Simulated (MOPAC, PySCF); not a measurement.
C₃H₃N, SMILES `[C-]#[N+]C=C`, neutral singlet in the gas phase. 

Cartesian coordinates (Å):
```xyz
7

C      1.7330     1.3278     1.2187
N      0.8074     0.7587     0.7866
C     -0.3176     0.1094     0.3278
C     -0.3344    -0.6096    -0.7875
H     -1.1906     0.2349     0.9556
H     -1.2458    -1.0977    -1.0998
H      0.5479    -0.7235    -1.4015
```
Charge 0, spin multiplicity 1.

All levels are single points at this geometry (B3LYP-D3(BJ)/def2-TZVP); Pople sets use spherical d functions. Orbital energies aren't observables, and empty levels follow the basis.

TPSSh-D3(BJ)/def2-TZVP in PySCF gives gap (eV) = 5.75.

### Question
Estimate the gap (eV) from each of these levels: PBE-D3(BJ)/def2-TZVP in PySCF; B3LYP/6-311+G** in PySCF; BP86/6-31G* in PySCF; PBE/6-31G* in PySCF; HF/6-31G* in PySCF; HF/STO-3G in PySCF; AM1 in MOPAC; PM3 in MOPAC.

### Answer

```
level                          gap (eV)
-----------------------------  --------
PBE-D3(BJ)/def2-TZVP in PySCF      4.76
B3LYP/6-311+G** in PySCF           6.36
BP86/6-31G* in PySCF               4.85
PBE/6-31G* in PySCF                4.85
HF/6-31G* in PySCF                13.46
HF/STO-3G in PySCF                15.41
AM1 in MOPAC                      10.79
PM3 in MOPAC                      10.56
```
